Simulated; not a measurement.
Consider the ligand exchange at the Si–N bond: `C=C[SiH2]N` + `[SH][GeH3]` → `C=C[SiH2][S][GeH3]` + NH₃.

Program: an electronic-structure code. Geometries: PBE0-D4/def2-TZVP. ΔE: electronic, gas phase. CBS: MP2 limit from def2 TZ/QZ plus the TZ coupled-cluster correction, frozen cores. This one scheme is used for every species. Functionals use def2-TZVPP. B3LYP here is the variant with VWN-RPA as its local correlation; programs differ in this. For Ge outer-core shells are correlated without core-valence functions, which leaves a few kJ/mol of doubt a bond. Scalar relativity is left out up to krypton. Each species was taken in one conformer, which may not be the lowest.

`C=C[SiH2]N`:

Z-matrix (Å, degrees):
```
Si
C 1 1.865
N 1 1.715 2 114.9
H 1 1.488 2 108.4 3 -120.8
H 1 1.488 2 108.4 3 120.8
C 2 1.330 1 123.1 3 0.1
H 2 1.091 1 118.8 3 -179.9
H 3 1.006 1 121.5 2 75.9
H 3 1.006 1 121.5 2 -76.3
H 6 1.087 2 122.6 1 180.0
H 6 1.087 2 121.2 1 -0.0
```

`[SH][GeH3]`:

Z-matrix (Å, degrees):
```
Ge
S 1 2.224
H 1 1.536 2 110.4
H 1 1.533 2 104.8 3 119.2
H 1 1.536 2 110.4 3 -121.7
H 2 1.343 1 94.6 3 60.6
```

`C=C[SiH2][S][GeH3]`:

```xyz
13

C     1.207    1.250   -0.934
C     0.736    1.467    0.290
Si   -0.930    0.889    0.882
S    -1.844   -0.468   -0.485
Ge   -0.400   -2.154   -0.292
H     0.626    0.709   -1.677
H     2.184    1.606   -1.248
H     1.359    2.016    0.995
H    -1.876    2.028    1.007
H    -0.774    0.253    2.218
H     0.655   -2.074   -1.405
H     0.276   -2.079    1.085
H    -1.218   -3.444   -0.435
```

NH₃:

Z-matrix (Å, degrees):
```
N
H 1 1.013
H 1 1.013 2 107.1
H 1 1.013 2 107.1 3 -114.5
```

| level | ΔE (kcal/mol) | difference from CCSD(T)/CBS |
| --- | --- | --- |
| BLYP-D4 | -5.5 | 0.7 |
| r2SCAN-D4 | -5.7 | 0.5 |
| B3LYP-D4 | -5.1 | 1.1 |
| r2SCAN0-D4 | -5.6 | 0.6 |
| r2SCAN | -5.1 | 1.1 |
| MP2/def2-SVP | -5.5 | 0.7 |
| HF/def2-TZVPP | -0.2 | 6.0 |
| HF/def2-QZVPP | 0.1 | 6.3 |
| HF/CBS(def2) | 0.2 | 6.4 |
| MP2/CBS(def2) | -7.6 | -1.4 |
| CCSD(T)/CBS | -6.2 | 0 |

Largest T1 diagnostic among the species: 0.012.

In def2-TZVPP, CCSD(T) changes the Hartree–Fock value by −5.2 kcal/mol (the triples alone add −1.1 kcal/mol) and MP2 changes it by −6.5 kcal/mol. At CCSD(T), def2-SVP lies +1.5 kcal/mol from the extrapolated value and def2-TZVPP +0.9 kcal/mol. Leaving LDA and LC-ωPBE aside and taking each functional with its dispersion term where it has one, the values, not all of them listed here, spread over 4.6 kcal/mol, from revPBE-D4 to CAM-B3LYP-D4.

CCSD(T)/CBS has its own doubt, a few kJ/mol and more with outer-core shells, so smaller differences from it don't rank the levels.

Wall-clock times of runs on species here (4 to 13 atoms): LC-wPBE/def2-TZVPP single point (2 runs), 0.75 to 2.5 s each on 2 to 3 threads, plus one NVIDIA H100 GPU for one of the runs; CCSD(T)/def2-SVP single point (4 runs), 0.51 to 8 s each on 2 to 3 threads, plus one NVIDIA H100 GPU for one of the runs; CAM-B3LYP-D4/def2-TZVPP single point (4 runs), 0.56 to 7.5 s each on 2 to 3 threads, plus one NVIDIA H100 GPU for one of the runs; PBE0-D4/def2-TZVP vibrational analysis (4 runs), 7.5 s to 5.3 min each on 2 to 3 threads, plus one NVIDIA H100 GPU for one of the runs. The processor was AMD EPYC 7R13 (where recorded). Some hosts and some GPUs were shared, so the times are rough. The program was a development build.
